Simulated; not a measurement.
Species: Rn II. Configuration: [Hg] 6p4 7d1 (not the ground configuration). Calculated with a radial shooting solver on a logarithmic mesh with Libxc functionals: Dirac Kohn-Sham, PBE, spin-unpolarised, spherical densities, finite nucleus; open shells are shared between the two j in proportion to 2j + 1; Fermi nuclear charge, rms radius 5.6915 fm.

Normalised radial functions P(r) = r R(r) (large component), r in bohr:

| r | 6s1/2 | 6p3/2 | 7d5/2 |
|---|---|---|---|
| 0.002288 | 0.0778 | 0.0036 | 0.0000 |
| 0.003227 | 0.0914 | 0.0066 | 0.0000 |
| 0.004515 | 0.1018 | 0.0118 | 0.0001 |
| 0.006369 | 0.1046 | 0.0208 | 0.0002 |
| 0.008984 | 0.0924 | 0.0355 | 0.0005 |
| 0.01267 | 0.0567 | 0.0576 | 0.0013 |
| 0.01773 | -0.0052 | 0.0858 | 0.0031 |
| 0.02502 | -0.0872 | 0.1149 | 0.0069 |
| 0.03529 | -0.1524 | 0.1259 | 0.0142 |
| 0.04938 | -0.1396 | 0.0910 | 0.0256 |
| 0.06965 | -0.0051 | -0.0106 | 0.0396 |
| 0.09825 | 0.1807 | -0.1382 | 0.0460 |
| 0.1386 | 0.1972 | -0.1629 | 0.0281 |
| 0.1939 | -0.0711 | 0.0096 | -0.0182 |
| 0.2735 | -0.3172 | 0.2312 | -0.0627 |
| 0.3859 | -0.0646 | 0.1506 | -0.0462 |
| 0.5443 | 0.4168 | -0.2258 | 0.0383 |
| 0.7616 | 0.3245 | -0.3754 | 0.1068 |
| 1.074 | -0.3844 | 0.0130 | 0.0729 |
| 1.515 | -0.8722 | 0.5720 | -0.0590 |
| 2.138 | -0.7158 | 0.7648 | -0.1912 |
| 2.991 | -0.3088 | 0.5310 | -0.2071 |
| 4.22 | -0.0641 | 0.2027 | -0.0497 |
| 5.952 | -0.0053 | 0.0380 | 0.2199 |
| 8.329 | -0.0002 | 0.0033 | 0.4033 |
| 11.75 | 0.0000 | 0.0001 | 0.2825 |
| 16.57 | 0.0000 | 0.0000 | 0.0744 |
| 23.38 | 0.0000 | 0.0000 | 0.0062 |

6s1/2: eigenvalue -36.810 eV, 5 radial nodes at r = 0.0173, 0.0703, 0.181, 0.403, 0.905 bohr, <r> = 1.81 bohr, 90 % of the charge inside 2.59 bohr. 6p3/2: eigenvalue -20.300 eV, 4 radial nodes at r = 0.0677, 0.191, 0.448, 1.07 bohr, <r> = 2.33 bohr, 90 % of the charge inside 3.37 bohr. 7d5/2: eigenvalue -3.110 eV, 4 radial nodes at r = 0.173, 0.474, 1.32, 4.52 bohr, <r> = 9.01 bohr, 90 % of the charge inside 12.6 bohr.

The calculation behind this took 0.19 s of wall time on one thread (processor not recorded).
